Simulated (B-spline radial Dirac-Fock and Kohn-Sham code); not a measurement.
# Form factor and incoherent scattering function of Th⁴⁵⁺

System: thorium as Th⁴⁵⁺, 1s2 2s2 2p6 3s2 3p6 3d10 4s2 4p6 4d9.

Input of the calculation (task.json; shells as n, l, electrons):

```json
{"items": [{
  "Z": 90,
  "q": 45,
  "cfg": [[1, 0, 2], [2, 0, 2], [2, 1, 6], [3, 0, 2], [3, 1, 6], [3, 2, 10], [4, 0, 2], [4, 1, 6], [4, 2, 9]],
  "A": 232,
  "rrms": 5.7848,
  "do": ["scatter"],
  "s": [0.0, 0.05, 0.1, 0.15, 0.2, 0.25, 0.3, 0.35, 0.4, 0.45, 0.5, 0.6, 0.7, 0.8, 0.9, 1.0, 1.1, 1.2, 1.4, 1.6, 1.8, 2.0, 2.5, 3.0, 3.5, 4.0, 5.0, 6.0],
  "pz": [0, 0.1, 0.2, 0.3, 0.4, 0.5, 0.6, 0.8, 1.0, 1.2, 1.4, 1.6, 1.8, 2.0, 2.5, 3.0, 4.0, 5.0, 7.0, 10.0, 15.0, 20.0, 30.0, 40.0, 60.0, 100.0],
  "hv_scatter": [1000, 5000, 8047.8, 10000, 17479.3, 20000, 50000, 200000]
}]}
```

Run with: `python xray_run.py task.json out`

Method: Dirac-Fock orbitals of the configuration average with a finite nucleus. Computed with a B-spline atomic structure program. f₀ is the Fourier transform of the spherical electron density, S the Waller-Hartree incoherent function, and s = sin θ/λ. The electron scattering factor follows from the Mott-Bethe formula f_e = 0.023934 Å⁻¹·(Z − f₀)/s².

```
s (Å⁻¹)      f₀       S  f_e (Å)
      0  45.000   0.000        –
   0.05  44.954   0.038  431.256
    0.1  44.815   0.152  108.146
   0.15  44.585   0.340   48.309
    0.2  44.267   0.599   27.365
   0.25  43.862   0.926   17.668
    0.3  43.376   1.314   12.399
   0.35  42.813   1.759    9.219
    0.4  42.178   2.254    7.154
   0.45  41.476   2.794    5.735
    0.5  40.715   3.370    4.718
    0.6  39.039   4.609    3.388
    0.7  37.206   5.922    2.579
    0.8  35.273   7.265    2.047
    0.9  33.294   8.607    1.676
      1  31.320   9.924    1.404
    1.1  29.396  11.205    1.199
    1.2  27.555  12.442    1.038
    1.4  24.229  14.785    0.803
    1.6  21.458  16.966    0.641
    1.8  19.243  18.996    0.523
      2  17.506  20.869    0.434
    2.5  14.514  24.810    0.289
      3  12.312  27.770    0.207
    3.5  10.310  30.056    0.156
      4   8.541  31.926    0.122
      5   6.132  34.863    0.080
      6   4.973  37.051    0.057
```

f₀ starts at the number of electrons, 45, and has fallen to half at s ≈ 1.52 Å⁻¹. The sum of ⟨r²⟩ over the electrons is 2.521 bohr². For an ion f_e diverges as s goes to zero, because of the net charge.
